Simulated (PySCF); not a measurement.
Structure elucidation problem

Molecular formula: C₇H₇NO. Simulated spectra:

1H NMR (500 MHz, computed): δ 8.41 (d, 1H), 7.32 (d, 1H), 6.70 (m, 1H), 6.48 (br, 1H), 5.94 (m, 1H), 5.87 (m, 1H), 5.86 (d, 1H).

13C{1H} NMR (computed): δ 157.9 (CH), 156.1 (C), 144.7 (CH), 135.3 (C), 124.0 (CH), 121.8 (CH), 120.9 (CH2).

No solvent model, non-relativistic, single conformer. Coordinates at the GFN2-xTB level; shieldings: GIAO PBE0/pcSseg-1; PySCF 2.14.0 with density-fitted response routines.

δ = σ(ref) − σ, references computed at the same level: 1H, 13C against TMS.

Choose the structure that fits.
A. C=C1C=CC=C1NC=O
B. C=CC=C=C=CC(N)=O
C. C=N/C(C=O)=C/C#CC
D. C[C@@H]1C=COC(C#N)=C1

Results:

A. 

1. The formula gives 5 degrees of unsaturation (1 ring in the answer).
2. 7 carbon signals for 7 carbons: no two carbons are equivalent.
3. Carbon types of the structure: 2 × C, 4 × CH, 1 × CH2, leaving 1 H on heteroatoms.
4. δC 157.9: amide carbonyl carbon; lone-pair donation from the attached heteroatom keeps it upfield of a ketone carbonyl.
5. δC 156.1: fully substituted alkene carbon; the olefinic region.
6. δC 144.7, 121.8: alkene CH; the olefinic region.
7. δC 135.3: alkene carbon bearing nitrogen; an sp2 carbon further deshielded by the attached heteroatom.
8. δC 120.9: terminal =CH2 carbon; as expected for a trigonal carbon in a double bond.

The others: C=CC=C=C=CC(N)=O would give 5 signals for carbon-bound and other non-exchanging H, not 6; C=N/C(C=O)=C/C#CC would give 5 signals for carbon-bound and other non-exchanging H, not 6; C[C@@H]1C=COC(C#N)=C1 would give 5 signals for carbon-bound and other non-exchanging H, not 6.

OH/NH shifts are gas-phase values; hydrogen bonding in solution moves them, usually downfield. Amide-type NH protons are broadened by 14N but still split neighbouring CH signals. Shifts are as computed. Against solution values, carbons near 30 ppm lie about +3 ppm off and those near 130 ppm about +5 ppm (rms about the fit 2.1 ppm; single classes can miss by 10 ppm). Of 1328 compounds with measured shifts, 309 miss one by over three times the rms of a fit or turn the order of signals round; such compounds aren't used in these exercises. Signals without a measured value on file couldn't be tested in this way; 1H shifts scatter by 0.2 ppm about their fit, and single ones miss by 0.5 ppm. Hydrogen bonding in solution deshields acid and N–H amide carbonyl carbons by as much as 10 ppm beyond these values. Multiplicities follow the n + 1 count of equivalent neighbours, as no J values were calculated; m marks all less simple cases, F and P coupling included.

Time and hardware: 4 timed runs behind this (PBE0/pcSseg-1 NMR shielding; inputs of 16 atoms) took 26 s to 2.1 min of wall time each, on one thread of various Arm Neoverse and Intel Xeon processors. The hosts were shared with other jobs.
